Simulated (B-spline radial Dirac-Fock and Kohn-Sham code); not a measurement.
System: the U atom in the configuration [Rn] 5f3 6d1 7s2. These are calculated numbers from a radial B-spline solver; the model is the independent-particle Dirac-Slater model, thresholds from Dirac-Fock.

Question: Which of the sources Mg Kα (1253.6 eV), Al Kα (taken as 1486.9 eV), Ag Lα (2984.4 eV), Cr Kα (5414.7 eV), Cu Kα (8047.8 eV), Ga Kα (9251.7 eV), Mo Kα (17479.3 eV), Ag Kα (22162.9 eV) can ionise the 3d3/2 level, and how does the cross section change among them?

Answer: The computed threshold is 3735.8 eV, above Mg Kα, Al Kα, Ag Lα; the others can ionise it. Cross sections: Cr Kα 68.0 kb, Cu Kα 21.3 kb, Ga Kα 13.9 kb, Mo Kα 1.75 kb, Ag Kα 0.776 kb. From the first to the last it falls by a factor of 88.
